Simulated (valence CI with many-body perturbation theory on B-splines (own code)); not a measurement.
No XC: electric-dipole lines

Calculated by relativistic CI+MBPT: three valence electrons over a frozen Dirac-Fock core [Ne], radial functions for each j: 11 s, 11 p, 10 d, 8 f, 5 g, 2 h, with the one-electron correlation potential Σ1 (screened to all orders), the two-electron term Σ2, the three-electron term Σ3, Breit, model QED; selected single and double excitations, second order for the rest, scaled by the run's own slope (own B-spline code, finite nucleus).

The last digits are not significant, and no measured levels were compared; by estimate large intervals hold to a few tenths of a per cent, small ones and those within an open d or f shell to about a per cent.

Lines 1 to 50 of 560 in falling wavelength, among levels below 64519 × 10³ cm⁻¹, chosen from the strongest by gf and those to the six lowest levels. Wavelengths and rates use the calculated energies. Electric multipoles are in the length gauge with retardation, E1 and E2 with the static RPA response of the core. Weak lines are less certain than strong ones. Lines between different terms over intervals too small for the method are left out, as are lines whose strength nearly cancels. The highest levels of a list are the least certain.

Levels are named by their leading jj configuration (3d3/2^4 stands for four electrons in 3d with j = 3/2), which in mixed levels can hold well under half, so a name can repeat and another be missing. Letters in brackets count levels of one name in rising energy.

| λ vac (Å) | Upper | Lower | A (s⁻¹) | S (a.u.) |
| --- | --- | --- | --- | --- |
| 51.58 | (3s 3p1/2 3p3/2) J=3/2 [a] | (3s^2 3p3/2) J=3/2 | 3.98e+09 | 1.08e-03 |
| 47.05 | (3s 3p1/2 3d3/2) J=3/2 [a] | (3s 3p1/2 3p3/2) J=3/2 [b] | 2.44e+09 | 5.01e-04 |
| 46.06 | (3s 3p1/2 3p3/2) J=5/2 | (3s^2 3p3/2) J=3/2 | 3.74e+10 | 1.08e-02 |
| 45.87 | (3s 3p1/2 3d5/2) J=7/2 | (3s^2 3d5/2) J=5/2 | 5.34e+10 | 2.03e-02 |
| 45.11 | (3p1/2 3d3/2 3d5/2) J=9/2 | (3s 3d3/2 3d5/2) J=7/2 [a] | 3.64e+10 | 1.65e-02 |
| 44.96 | (3p1/2 3d5/2^2) J=9/2 | (3s 3d5/2^2) J=7/2 | 7.11e+10 | 3.19e-02 |
| 44.05 | (3p1/2 3d5/2^2) J=5/2 | (3s 3d5/2^2) J=3/2 | 6.10e+10 | 1.54e-02 |
| 43.50 | (3s 3p1/2 3d3/2) J=3/2 [a] | (3s 3p1/2 3p3/2) J=5/2 | 4.45e+09 | 7.23e-04 |
| 42.65 | (3s 3p1/2 3p3/2) J=3/2 [b] | (3s^2 3p3/2) J=3/2 | 6.01e+10 | 9.21e-03 |
| 42.65 | (3s 3p1/2^2) J=1/2 | (3s^2 3p1/2) J=1/2 | 9.60e+10 | 7.36e-03 |
| 42.08 | (3s 3p1/2 3d3/2) J=5/2 | (3s 3p1/2 3p3/2) J=3/2 [b] | 2.76e+10 | 6.09e-03 |
| 41.75 | (3p1/2^2 3p3/2) J=3/2 | (3s 3p1/2 3p3/2) J=3/2 [b] | 8.48e+10 | 1.22e-02 |
| 41.30 | (3p1/2^2 3d5/2) J=5/2 | (3s 3p1/2 3d5/2) J=3/2 | 7.28e+10 | 1.52e-02 |
| 41.06 | (3p1/2 3p3/2 3d3/2) J=5/2 [a] | (3s 3p3/2 3d3/2) J=5/2 [a] | 6.83e+10 | 1.40e-02 |
| 40.98 | (3p1/2 3d5/2^2) J=5/2 | (3s 3d5/2^2) J=5/2 | 6.67e+10 | 1.36e-02 |
| 40.90 | (3p1/2 3d5/2^2) J=7/2 | (3s 3d5/2^2) J=9/2 | 9.32e+10 | 2.52e-02 |
| 40.76 | (3p1/2 3d3/2 3d5/2) J=7/2 [b] | (3s 3d3/2 3d5/2) J=9/2 | 8.40e+10 | 2.25e-02 |
| 40.75 | (3p1/2^2 3d5/2) J=5/2 | (3s 3p1/2 3d5/2) J=5/2 [b] | 7.60e+10 | 1.52e-02 |
| 39.73 | (3p1/2 3d5/2^2) J=9/2 | (3s 3d5/2^2) J=9/2 | 5.93e+10 | 1.84e-02 |
| 39.51 | (3s 3p1/2 3d3/2) J=3/2 [a] | (3s 3p1/2 3p3/2) J=3/2 [a] | 2.16e+10 | 2.62e-03 |
| 39.35 | (3s 3p1/2 3p3/2) J=1/2 | (3s^2 3p3/2) J=3/2 | 7.14e+10 | 4.29e-03 |
| 39.34 | (3p1/2 3p3/2^2) J=3/2 | (3s 3p3/2^2) J=5/2 | 1.12e+11 | 1.35e-02 |
| 39.22 | (3s 3p1/2 3d3/2) J=5/2 | (3s 3p1/2 3p3/2) J=5/2 | 1.91e+10 | 3.42e-03 |
| 39.17 | (3p1/2 3p3/2 3d5/2) J=5/2 [b] | (3s 3p3/2 3d5/2) J=7/2 [a] | 7.46e+10 | 1.33e-02 |
| 38.98 | (3p1/2^2 3d3/2) J=3/2 | (3s 3p1/2 3d3/2) J=5/2 | 1.56e+11 | 1.82e-02 |
| 38.93 | (3p1/2^2 3p3/2) J=3/2 | (3s 3p1/2 3p3/2) J=5/2 | 1.27e+11 | 1.48e-02 |
| 38.86 | (3p1/2 3p3/2 3d3/2) J=5/2 [b] | (3s 3p3/2 3d3/2) J=7/2 | 1.13e+11 | 1.96e-02 |
| 38.84 | (3p1/2 3p3/2 3d5/2) J=7/2 [a] | (3s 3p3/2 3d5/2) J=9/2 | 1.08e+11 | 2.51e-02 |
| 38.75 | (3p1/2^2 3d5/2) J=5/2 | (3s 3p1/2 3d5/2) J=7/2 | 1.43e+11 | 2.46e-02 |
| 38.16 | (3p1/2 3p3/2 3d5/2) J=9/2 | (3s 3p3/2 3d5/2) J=9/2 | 7.58e+10 | 2.08e-02 |
| 37.11 | (3p1/2 3d3/2 3d5/2) J=9/2 | (3p1/2 3p3/2 3d5/2) J=9/2 | 6.13e+10 | 1.55e-02 |
| 36.56 | (3s 3p1/2 3d3/2) J=1/2 | (3s 3p1/2 3p3/2) J=3/2 [b] | 6.80e+09 | 3.28e-04 |
| 35.70 | (3p1/2^2 3p3/2) J=3/2 | (3s 3p1/2 3p3/2) J=3/2 [a] | 1.94e+10 | 1.74e-03 |
| 34.32 | (3s 3p1/2 3d3/2) J=3/2 [b] | (3s 3p1/2 3p3/2) J=3/2 [b] | 2.11e+09 | 1.68e-04 |
| 34.06 | (3s^2 3d3/2) J=3/2 | (3s^2 3p3/2) J=3/2 | 5.00e+08 | 3.90e-05 |
| 32.39 | (3s 3p1/2 3d3/2) J=3/2 [b] | (3s 3p1/2 3p3/2) J=5/2 | 3.30e+10 | 2.22e-03 |
| 31.84 | (3s 3p1/2 3d3/2) J=1/2 | (3s 3p1/2 3p3/2) J=3/2 [a] | 1.23e+10 | 3.91e-04 |
| 19.92 | (3p3/2 3d5/2^2) J=5/2 [a] | (3p3/2^2 3d5/2) J=3/2 | 4.26e+11 | 9.99e-03 |
| 19.90 | (3p1/2 3d5/2^2) J=9/2 | (3s 3d3/2 3d5/2) J=7/2 [b] | 2.34e+11 | 9.09e-03 |
| 19.37 | (3s 3p3/2 3d5/2) J=3/2 [a] | (3s 3p3/2^2) J=3/2 | 5.50e+11 | 7.90e-03 |
| 19.22 | (3s 3d5/2^2) J=5/2 | (3s 3p3/2 3d5/2) J=3/2 [b] | 4.14e+11 | 8.69e-03 |
| 19.09 | (3s 3d5/2^2) J=9/2 | (3s 3p3/2 3d5/2) J=7/2 [b] | 4.00e+11 | 1.38e-02 |
| 19.06 | (3d3/2 3d5/2^2) J=7/2 [a] | (3p3/2 3d3/2 3d5/2) J=5/2 [c] | 8.73e+11 | 2.39e-02 |
| 19.01 | (3p1/2 3d3/2 3d5/2) J=7/2 [b] | (3s 3d3/2^2) J=5/2 | 3.72e+11 | 1.01e-02 |
| 18.98 | (3p1/2 3d5/2^2) J=9/2 | (3s 3d3/2 3d5/2) J=7/2 [a] | 5.58e+11 | 1.88e-02 |
| 18.93 | (3s 3d5/2^2) J=7/2 | (3s 3p3/2 3d5/2) J=5/2 [b] | 1.98e+12 | 5.31e-02 |
| 18.84 | (3d3/2 3d5/2^2) J=9/2 | (3p3/2 3d3/2 3d5/2) J=7/2 [c] | 1.73e+12 | 5.72e-02 |
| 18.81 | (3d3/2 3d5/2^2) J=7/2 [b] | (3p3/2 3d3/2 3d5/2) J=5/2 [d] | 8.70e+11 | 2.29e-02 |
| 18.72 | (3p3/2 3d5/2^2) J=11/2 | (3p3/2^2 3d5/2) J=9/2 | 8.68e+11 | 3.37e-02 |
| 18.69 | (3d3/2 3d5/2^2) J=11/2 | (3p3/2 3d3/2 3d5/2) J=9/2 [b] | 2.13e+12 | 8.25e-02 |

Timing: the run behind this took 52 s of wall time on one thread of Intel Xeon Platinum 8559C (Emerald Rapids). The host was shared with other jobs, which can slow a run.
